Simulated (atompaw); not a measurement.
neptunium (Np): from the effect back to the setting (PAW (atompaw))

Base potential:

atompaw 4.2.0.5 input, output lines left out:

```
Np 93
GGA-PBESOL scalarrelativistic loggrid 2001 logderivrange -6 5 276
7 7 6 5 0 0
7 1 0
6 2 2
5 3 3
0 0 0
c
c
c
c
c
v
v
c
c
c
c
v
v
c
c
c
v
c
v
3
2.80 2.60 2.70 2.50
n
n
y
1.35
n
y
-0.25
n
bloechl sinc
4 0.5 troulliermartins
```

Cutoffs, loose and tight: the cutoffs (Ry, on a coarse ladder) from which the occupation-weighted sum of valence levels, in a spherical-Bessel basis at the reference potential, stays within 10 and 1 mRy of its value at 400 Ry. They see the waves, projectors and local potential, not the compensation charge or the core.

Only the scale of all radii (base = 1) is moved:

```tsv
scale of all radii (base = 1)	cutoff, loose	cutoff, tight	bound ghosts
0.77	50 Ry	70 Ry	s, d
0.87	45 Ry	55 Ry	none
0.91	40 Ry	50 Ry	none
1	35 Ry	40 Ry	none
1.1	30 Ry	35 Ry	none
1.3	18 Ry	25 Ry	none
```

Q: One more run gave cutoff, loose: 25 Ry; cutoff, tight: 30 Ry; bound ghosts: none. Which value of the scale of all radii (base = 1) was used?

A: 1.2. The loose cutoff moves one way along this sweep, from 50 Ry at 0.77 to 18 Ry at 1.3, which places the run between 1.1 and 1.3.

Run times: 8 timed runs behind this took 10 s of wall time each, on one thread (processor not recorded).
